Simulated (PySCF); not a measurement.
Input of a run (PBE0-D3(BJ)/def2-SVP geometry optimisation, gas phase (PySCF 2.14.0)), started from a GFN2-xTB structure with every atom displaced at random (by about 0.01 Å):
```
{"job": {"xc": "PBE0", "basis": "def2-SVP", "d3": "d3bj", "grid": 1, "shake": 0.01, "kind": "geom"}, "charge": 0, "multiplicity": 1}
B     -1.823560    -0.628970    -0.136200
C     -0.405490    -0.117390    -0.034130
C      0.798270    -0.874570    -0.067860
C      1.879820     0.000780     0.071630
O      1.380130     1.258030     0.176000
C      0.048810     1.187020     0.118590
Br    -0.864210     2.787230     0.246560
H     -2.036140    -1.739760    -0.270250
H     -2.723150     0.171260    -0.079660
H      0.882650    -1.937300    -0.157520
H      2.900980    -0.132160     0.117180
```

Output (energies in Eh, forces in Eh/bohr):
```
step   0  E = -2827.92424820  max force = 0.085960
step   1  E = -2827.92854720  max force = 0.018116
step   2  E = -2827.93055621  max force = 0.015328
step   3  E = -2827.93176464  max force = 0.005470
step   4  E = -2827.93179133  max force = 0.007284
step   5  E = -2827.93201946  max force = 0.000883
step   6  E = -2827.93206494  max force = 0.001550
step   7  E = -2827.93209065  max force = 0.000912
step   8  E = -2827.93209675  max force = 0.000289
optimisation converged
```

Q: Summarise the run.

A: The energy falls by 4.9 kcal/mol over 9 energy and gradient evaluations, the largest force component goes from 0.0860 to 2.9e-04 Eh/bohr, and the atoms move by 0.032 Å rms after alignment. The bond that changes most is B1–H8 (three-coordinate boron to B–H hydrogen), which lengthens by 0.070 Å. Bonds longer at the end by more than 0.005 Å: 6 of 11; shorter: 2. Among the angles that change most is O5–C4–H11, from 118.7° to 115.5°. The energy never rose by more than 1e-6 Eh on the way. The first step brought 55 % of the lowering.

Q: What are the final bond lengths?

A: B1–C2 1.525 Å, C2–C3 1.447 Å, C3–C4 1.354 Å, C4–O5 1.366 Å, O5–C6 1.329 Å, C6–Br7 1.847 Å, C2–C6 1.385 Å, B1–H8 1.209 Å, B1–H9 1.207 Å, C3–H10 1.088 Å, C4–H11 1.086 Å. Numbering counts from 1 in the input's order; the species is `Bc1ccoc1Br`.

The run used 136 basis functions and 66 SCF cycles in all. Time: 86 s wall; peak memory 0.58 GiB. Hardware: one thread, Arm Neoverse V1 (aarch64), no GPU, shared host.

PBE0-D3(BJ)/def2-SVP frequencies: not computed here.
